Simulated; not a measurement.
Values are calculated unless marked as measured or tabulated.
Species: Pa IV. Configuration: [Rn] 5f2. Code: a radial shooting solver on a logarithmic mesh with Libxc functionals. Model: Dirac Kohn-Sham, LB94 model potential, spin-unpolarised, spherical densities, finite nucleus; open shells fill j = l - 1/2 first; Fermi nuclear charge, rms radius 5.6995 fm.

Normalised radial functions P(r) = r R(r) (large component), r in bohr:

```
   r/bohr * 5p3/2, o 6p1/2, + 5f5/2 (the largest magnitude, 1.28, reaches the edge; | marks zero, & curves that meet)
 0.000741                             &
0.0009963                             &
 0.001339                             &
 0.001786                             &
 0.002402                             &o
 0.003229                             &o
 0.004342                             +&
 0.005837                             +&
 0.007848                             + &
  0.01055                             + o*
  0.01407                             +  o *
  0.01892                             +  o  *
  0.02544                             +   o   *
   0.0342                             +  o    *
  0.04598                             +o    *
  0.06182                           o |&
  0.08312                      *  o   | +
   0.1109                  *     o    |   +
    0.149                      *     o|     +
   0.2004                             |    o*  +
   0.2694                             |      o +      *
   0.3622                             o    +    *
    0.487                  * o     +  |
   0.6547  *               + o        |
   0.8733   *        +                | o
    1.174           +   *             |              o
    1.579              +          *   |                  o
    2.122                   +        *|             o
    2.853                       +     *     o
    3.836                           + * o
    5.158                            +&
```

5p3/2: eigenvalue -214.06 eV, 3 radial nodes at r = 0.0632, 0.179, 0.424 bohr, <r> = 0.789 bohr, 90 % of the charge inside 1.12 bohr. 6p1/2: eigenvalue -57.281 eV, 4 radial nodes at r = 0.0532, 0.157, 0.367, 0.834 bohr, <r> = 1.67 bohr, 90 % of the charge inside 2.39 bohr. 5f5/2: eigenvalue -31.623 eV, 1 radial node at r = 0.444 bohr, <r> = 1.44 bohr, 90 % of the charge inside 2.32 bohr.

The run behind this needed 0.2 s (wall time) on one thread (processor not recorded).
